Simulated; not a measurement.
Cf, 98 electrons, occupied as [Rn] 5f10 7s2 (the NIST ground configuration).

All-electron calculation, Dirac Kohn-Sham, PBE, spin-unpolarised, spherical densities, finite nucleus; open shells fill j = l - 1/2 first; Fermi nuclear charge, rms radius 5.84 fm (estimated from 0.836 A^(1/3) + 0.57 fm). Program: a radial shooting solver on a logarithmic mesh with Libxc functionals.

Energy parts (eV):
total: -900034.34
kinetic: 1142381.95
electron-nucleus: -2360567.32
Hartree: 332826.01
exchange-correlation: -14674.98

Orbitals (lengths in bohr, moments of r in powers of bohr):
orbital	occ.	eigenvalue (eV)	<r^4>	<1/r>
1s1/2	2	-135106.3	1.392e-07	137.7
2s1/2	2	-25857.93	0.00001824	35.37
2p1/2	2	-25024.75	0.00001018	35.41
2p3/2	4	-19758.95	0.00002157	24.53
3s1/2	2	-6656.076	0.0006474	12.77
3p1/2	2	-6267.467	0.0005408	12.70
3p3/2	4	-5034.175	0.0009324	9.809
3d3/2	4	-4418.976	0.0005801	9.713
3d5/2	6	-4178.353	0.0006749	9.171
4s1/2	2	-1755.511	0.01272	5.481
4p1/2	2	-1575.258	0.01271	5.376
4p3/2	4	-1243.596	0.02064	4.387
4d3/2	4	-957.5539	0.02086	4.213
4d5/2	6	-898.0187	0.02373	4.022
4f5/2	6	-521.1905	0.02274	3.778
4f7/2	8	-504.8754	0.02418	3.706
5s1/2	2	-398.8529	0.2123	2.477
5p1/2	2	-325.2669	0.2470	2.366
5p3/2	4	-241.0654	0.4066	1.990
5d3/2	4	-133.0521	0.6422	1.769
5d5/2	6	-120.5421	0.7447	1.694
5f5/2	6	-4.6849	8.256	1.148
5f7/2	4	-3.0817	11.53	1.106
6s1/2	2	-55.6342	5.305	1.029
6p1/2	2	-34.0329	8.817	0.9085
6p3/2	4	-21.1836	18.60	0.7399
6d3/2	0	-1.0361	736.1	0.3726
6d5/2	0	-0.6472	1372	0.3271
7s1/2	2	-3.9742	509.5	0.3170
7p1/2	0	-1.3129	2156	0.2263
7p3/2	0	-0.7624	4850	0.1843

The highest occupied level is 5f7/2 at -3.082 eV. The density falls to 0.001 e/bohr^3 at r = 5.09 bohr. For comparison, the ionisation energy in NIST's Atomic Spectra Database is 6.282 eV (measured). In exact Kohn-Sham theory the highest level is minus the ionisation energy, but local and semilocal functionals leave it too shallow, through self-interaction and a potential that decays too fast; potentials with the right tail come closer.

Beside tabulated values, note that spin-unpolarised runs miss the spin-polarisation part of the exchange energy of open shells.

The run behind this took 0.22 s of wall time on one thread (processor not recorded).
